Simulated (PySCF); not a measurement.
## Radial density of Db(91+) (dubnium, charge +91)

UHF, [Ne] 3s2 3p2, high-spin 3P determinant. Computed with PySCF 2.14 in an uncontracted even-tempered set (16 s from 37 bohr⁻², ratio 2.5; 13 p from 48 bohr⁻², ratio 2.5; 4 d from 180 bohr⁻², ratio 2.7; 4 f from 270 bohr⁻², ratio 2.7), with scalar relativity by spin-free X2C-1e.

| r (bohr) | 4πr²ρ (e/bohr) | 4πr²(ρα − ρβ) |
| --- | --- | --- |
| 0.0140 | 124.5 | 5.3007 |
| 0.0235 | 160.3 | 8.8002 |
| 0.0396 | 174.8 | 3.4462 |
| 0.0666 | 71.83 | 3.7523 |
| 0.112 | 47.07 | 20.8932 |
| 0.188 | 7.573 | 4.2807 |
| 0.317 | 0.05618 | 0.0343 |

Densities and radii are taken from the X2C orbitals without a picture-change correction, which distorts them close to the nucleus.

Spin-orbit coupling is strong in this species (close to jj coupling), so the high-spin LS determinant is a model state, not a physical level.
